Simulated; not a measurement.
Reaction (formal hydrolysis of the In–C bond): `C[CH2][InH][OH]` + H₂O → `[OH][InH][OH]` + `CC`

Calculated with an electronic-structure code (gas phase, PBE0-D4/def2-TZVP geometries, no zero-point term in ΔE). CCSD(T)/CBS is the MP2 limit (def2-TZVPP, def2-QZVPP) plus CCSD(T) − MP2 in def2-TZVPP, frozen cores. This one scheme is used for every species. Functionals use def2-TZVPP. Elements past krypton have def2 core potentials. For In outer-core shells are correlated without core-valence functions, which leaves a few kJ/mol of doubt a bond. Each species was taken in one conformer, which may not be the lowest.

Question: Is it downhill or uphill in electronic energy at CCSD(T)/CBS, and by how much? (Best estimate.)

Answer: Computed: Downhill: ΔE = -60.3 kJ/mol.

Question: What do these levels give: r2SCANh-D4, B2PLYP, r2SCAN, HF/def2-QZVPP, HF/CBS(def2), CCSD/CBS(def2)? (Best estimate.)

Answer: Computed: r2SCANh-D4 -66.3, B2PLYP -69.5, r2SCAN -69.1, HF/def2-QZVPP -77.9, HF/CBS(def2) -78.0, CCSD/CBS(def2) -61.3 kJ/mol.

Largest T1 diagnostic among the species: 0.017.

From r2SCAN to r2SCAN0 (25 % exact exchange), in def2-TZVPP and without D4, ΔE moves by +4.1 kJ/mol. The D4 term adds +5.3 kJ/mol with B3LYP and +3.0 kJ/mol with PBE0; it sums over pairs of atoms, weighted by their polarisabilities, and B3LYP, whose exchange is more repulsive, gets the larger term.

B3LYP here is the variant with VWN-RPA as its local correlation; programs differ in this.

Wall-clock times of runs on species here (3 to 11 atoms): PBE0-D4/def2-TZVPP single point (4 runs), 0.2 to 2.8 s each; PBE0-D4/def2-TZVP vibrational analysis (4 runs), 0.8 s to 1.7 min each. They ran on 2 to 4 threads of Intel Xeon Platinum 8559C (where recorded). Some hosts were shared, so the times are rough. The program was a development build.
